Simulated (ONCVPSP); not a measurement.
potassium ONCV: all-electron and pseudo phase curves

potassium (K), optimised norm-conserving Vanderbilt (ONCV), made with ONCVPSP 4.0.1 (PBE, scalar-relativistic). Core [Ne], reference 3s2 3p6 4p1. Waves: 3s: rc 1.75 bohr, ncon 4, nbas 7, qcut 8.6 1/bohr, 2 projectors, debl 2.3 Ha; 3p+4p: rc 2.85 bohr, ncon 5, nbas 9, qcut 4.2 1/bohr, 2 projectors; d scattering state at 0.23 Ha: rc 2.40 bohr, ncon 4, nbas 9, qcut 4.2 1/bohr, 2 projectors, debl 3.1 Ha. Local part: polynomial inside 1.40 bohr (lpopt 5, dvloc0 0 Ha). Core correction: none.

The phase is arctan(r·R′/R) of the radial function R(r), unwrapped; energies in Ha, scanned from -3 to 5 Ha. A pole is an energy at which the radial function vanishes at the test radius. The pseudo phase is shifted by a multiple of π to meet the all-electron one at the reference energy, and phase errors are pseudo minus all-electron; the curves can meet again beyond the range given. Levels narrower than the energy grid can be missing from the lists of poles.

```
channel  radius (bohr)  reference energy (Ha)  poles, all-electron  poles, pseudo  unbroken range about the reference energy with phases within 0.05 rad  phase error 1 Ha above the reference energy (rad)
      s           1.78                  -1.35                -0.68          -0.68                                                        the whole range                                             -0.000
      p           2.89                  -0.05          -0.68, 1.68    -0.68, 1.74                                                              below 2.5                                             +0.004
      d           2.44                   0.23           0.47, 3.26     0.47, 3.26                                                              below 1.1                                             +0.097
```

Phases in the p channel:

| E (Ha) | all-electron | pseudo |
| --- | --- | --- |
| -2.98 | 1.396 | 1.396 |
| -2.54 | 1.377 | 1.377 |
| -2.10 | 1.349 | 1.349 |
| -1.66 | 1.303 | 1.303 |
| -1.22 | 1.199 | 1.200 |
| -0.78 | -1.030 | -1.030 |
| -0.34 | -1.933 | -1.933 |
| 0.10 | -2.573 | -2.573 |
| 0.54 | -4.121 | -4.118 |
| 0.98 | -4.522 | -4.518 |
| 1.42 | -4.659 | -4.652 |
| 1.86 | -4.746 | -4.733 |
| 2.30 | -4.838 | -4.808 |
| 2.74 | -5.023 | -4.915 |
| 3.18 | -6.246 | -5.200 |
| 3.62 | -7.526 | -6.771 |
| 4.06 | -7.707 | -7.530 |
| 4.50 | -7.778 | -7.686 |
| 4.94 | -7.822 | -7.753 |

Run time: the ONCVPSP run behind this took 4.2 s of wall time on one thread (processor not recorded).
